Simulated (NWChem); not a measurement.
|  | SMILES | formula | geometry optimised at |
|---|---|---|---|
| A | [O]=[Ta]([OH])([Cl])[Cl] | TaHO2Cl2 | PBE0/def2-SVP |
| B | [NH]=[Mo](=[O])([OH])[F] | MoNH2O2F | PBE0/def2-SVP |
| C | N(/[SiH2]F)=C/[SiH3] | CH6FNSi2 | PBE0/def2-SVP |
| D | Fc1cscn1 | C3H2FNS | PBE0/def2-SVP |

### Question
Rank by dipole moment, lowest first, as NWChem gives it at PW91/def2-SVP; def2 core potentials past Kr. Flexible species stand in one conformer each, which need not be the lowest.

### Answer
C (1.21 D), D (2.23 D), A (2.63 D), B (3.06 D)
